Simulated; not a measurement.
C3H9In⁺, that is InH2(nPr) with one electron fewer. Total charge 1; doublet. Geometry PBE0-D4/def2-SVP, that of the neutral singlet; atoms count from 1.

```xyz
13

In    0.0350    2.3411    0.9848
H     1.3337    3.4355    0.6043
H    -1.4798    2.9975    1.5384
C     0.2738    0.1895    0.7255
C    -0.2116   -0.3089   -0.6367
C    -0.0500   -1.8133   -0.8143
H    -0.2824   -0.3164    1.5329
H     1.3390   -0.0605    0.8649
H     0.3342    0.2057   -1.4483
H    -1.2748   -0.0450   -0.7822
H    -0.6188   -2.3655   -0.0489
H    -0.4046   -2.1477   -1.8023
H     1.0063   -2.1120   -0.7180
```

In the def2 sets In takes a core potential; there is no spin–orbit coupling.

Q: Estimate the Mulliken populations from the PBE0/def2-TZVP orbitals of the program.

A: 
```tsv
atom	charge (e)	spin (α − β)
In1	0.60	0.13
H2	0.05	0.09
H3	0.05	0.09
C4	-0.32	0.56
C5	-0.27	0.01
C6	-0.37	0.09
H7	0.21	0.01
H8	0.21	0.01
H9	0.17	0.01
H10	0.17	0.01
H11	0.16	0.00
H12	0.19	0.02
H13	0.16	0.00
```
Mulliken values depend strongly on the basis.

Q: Where does the spin sit?

A: Summed by element: In 0.13, H 0.22, C 0.65, of 1 unpaired in all. Largest on single atoms: C4 0.56, In1 0.13, C6 0.09.

Q: And the Mayer bond orders between heavy atoms (over 0.3)?

A: In1–C4 0.56 (2.18 Å); C4–C5 1.06 (1.53 Å); C5–C6 0.95 (1.52 Å).
